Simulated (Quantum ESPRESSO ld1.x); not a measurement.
Q: These are the eigenvalues of the occupied orbitals of an atom or ion with whole-number occupations (hartree). All-electron calculation, scalar-relativistic Kohn-Sham, LDA (Slater exchange, VWN5 correlation), spin-polarised, spherical densities, point nucleus. Program: ld1.x of Quantum ESPRESSO 7.5.

| orbital | eigenvalue |
|---|---|
| 1s up | -4724.33 |
| 1s down | -4724.32 |
| 2s up | -983.165 |
| 2s down | -982.937 |
| 2p up | -826.410 |
| 2p down | -826.206 |
| 3s up | -328.983 |
| 3s down | -328.824 |
| 3p up | -285.504 |
| 3p down | -285.332 |
| 3d up | -250.852 |
| 3d down | -250.636 |
| 4s up | -152.197 |
| 4s down | -151.658 |
| 4p up | -136.343 |
| 4p down | -135.814 |
| 4d up | -122.603 |

Which element is it, and in what charge state? The configuration may be excited. Open shells, if any, are filled with parallel spins first.

A: Z = 95, americium, charge +55: Am55+ in [Kr] 4d4. The list shows which subshells hold electrons but not how many an open one holds; the 1s level, -4724.3 hartree, gives Z - s = 97.2 by -(Z - s)^2/2, which with screening and relativity narrows Z to a few neighbours, and the depths of the outer levels then fix element, charge and occupations together.

Run time: the calculation behind this took 0.85 s on one thread (processor not recorded).
